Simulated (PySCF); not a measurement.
# How methods differ on the excitation energy of At²⁺

At²⁺ [Xe] 4f14 5d10 6s2 6p3 (4S) → At²⁺ [Xe] 4f14 5d10 6s1 6p4 (4P), as a difference of total energies. Computed with PySCF 2.14 in aug-cc-pwCVTZ-DK3 (11s10p8d5f1g, 125 functions), with scalar relativity by spin-free X2C-1e. The calculations carry no spin-orbit coupling.

| method | excitation energy (eV) |
| --- | --- |
| UHF | 13.629 |
| r2SCANh | 13.946 |
| MN15 | 14.092 |

Spin-orbit coupling is strong in these open shells (close to jj coupling). The scalar numbers leave it out and a first-order estimate fails, so it can dominate the gap to the real levels.
